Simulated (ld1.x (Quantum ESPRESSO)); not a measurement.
Results of a calculation; reference values are marked as such.
# Hardness and transferability of assorted potentials

Generated with ld1.x 7.5 (TM, RRKJ, ultrasoft, PAW), atompaw 4.2 or ONCVPSP 4.0.1. The cutoff is in Ry: for ld1.x and atompaw files where the sum of valence levels is converged to 10 mRy in a Bessel basis, for ONCV files where the hardest occupied wave has 1 mHa per electron of residual kinetic energy. The error is the largest all-electron minus pseudo excitation energy over each file’s own four to seven test configurations (ionisations up to +4, promotions, holes and added fractions of an electron), all of which were solved. The labels leave out finer settings (local radius, basis sizes, second energies), which also bear on the numbers. Spin-polarised tests are not counted. The rows are a selection from randomly drawn settings: files with unsolved tests, undetermined cutoffs or missed reference levels are left out.

A true bound ghost makes a file unfit for plane-wave use even where its test errors are small: the radial tests pick states by their node count and pass the ghost by.

```tsv
element	potential	cutoff (Ry)	largest error (meV)	bound ghosts
O	TM, LDA (PZ), scalar-relativistic, rc 0.70/1.05 (sp), local s, core correction no, reference 2s2 2p2	120	+162	none
As	RRKJ, PBEsol, scalar-relativistic, rc 1.30/1.95/2.05 (spd), local s, core correction yes, reference 4s2 4p3	45	-71	none
Kr	ultrasoft, LDA (PZ), scalar-relativistic, rc 1.20/1.40/0.90 (spd), local smoothed, core correction yes, reference 3d10 4s2 4p6	200	+181	s
Cs	TM, PBEsol, scalar-relativistic, rc 3.40/3.85/4.20 (spd), local smoothed, core correction no, reference 5d0 6s1 6p0	6	+123	s, p
Ac	TM, PBE, scalar-relativistic, rc 3.05/3.25/2.65/3.40 (spdf), local s, core correction no, reference 6p6 6d1 7s2 7p0	10	-482	none
```

(1) Fill in the row for Cu: RRKJ, LDA (PZ), scalar-relativistic, rc 1.85/0.70/1.35 (spd), local s, core correction yes, reference 3p6 3d9 4s0 4p0.

(2) Fill in the row for P: TM, PBE, scalar-relativistic, rc 1.75/1.40/1.55 (spd), local smoothed, core correction yes, reference 3s2 3p3.

(3) Fill in the row for Te: ultrasoft, PBEsol, scalar-relativistic, rc 1.90/2.00 (sp), local smoothed, core correction yes, reference 5s2 5p4.

## Answers

(1) cutoff 300 Ry, largest error -614 meV, bound ghosts: none.

(2) cutoff 35 Ry, largest error +59 meV, bound ghosts: none.

(3) cutoff 10 Ry, largest error -198 meV, bound ghosts: s, d.

Cost: 8 timed runs behind this took 1 to 2.6 s of wall time each (median 1.6 s), on one thread (processor not recorded).
